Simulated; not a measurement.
Te3+, 49 electrons, occupied as [Kr] 4d10 5s1.75 5p1 6s0.25 (fractional occupations, a model configuration). All-electron calculation, Dirac Kohn-Sham, PBE, spin-unpolarised, spherical densities, point nucleus; open shells are shared between the two j in proportion to 2j + 1. Program: a radial shooting solver on a logarithmic mesh with Libxc functionals.

Unscreened Slater integrals over Kohn-Sham orbitals (hartree). Large and small components are both included. Empty in this configuration: 5d3/2.

| integral | value |
|---|---|
| F0(6s1/2,6s1/2) | 0.21975 |
| F0(6s1/2,5p3/2) | 0.26330 |
| G1(6s1/2,5p3/2) | 0.029363 |
| F0(6s1/2,5p1/2) | 0.26483 |
| G1(6s1/2,5p1/2) | 0.027243 |
| F0(6s1/2,5s1/2) | 0.27043 |
| G0(6s1/2,5s1/2) | 0.016870 |
| F0(6s1/2,5d3/2) | 0.24461 |
| G2(6s1/2,5d3/2) | 0.075009 |
| F0(5p3/2,5p3/2) | 0.40235 |
| F2(5p3/2,5p3/2) | 0.21917 |
| F0(5p3/2,5p1/2) | 0.40862 |
| G2(5p3/2,5p1/2) | 0.22168 |
| F0(5p3/2,5s1/2) | 0.43148 |
| G1(5p3/2,5s1/2) | 0.28609 |
| F0(5p3/2,5d3/2) | 0.33205 |
| F2(5p3/2,5d3/2) | 0.16361 |
| G1(5p3/2,5d3/2) | 0.18724 |
| G3(5p3/2,5d3/2) | 0.11733 |
| F0(5p1/2,5p1/2) | 0.41531 |
| F0(5p1/2,5s1/2) | 0.43983 |
| G1(5p1/2,5s1/2) | 0.29928 |
| F0(5p1/2,5d3/2) | 0.33498 |
| G1(5p1/2,5d3/2) | 0.17901 |
| F0(5s1/2,5s1/2) | 0.47084 |
| F0(5s1/2,5d3/2) | 0.34542 |
| G2(5s1/2,5d3/2) | 0.11196 |
| F0(5d3/2,5d3/2) | 0.29299 |
| F2(5d3/2,5d3/2) | 0.15767 |

The calculation behind this took 0.22 s of wall time on one thread (processor not recorded).
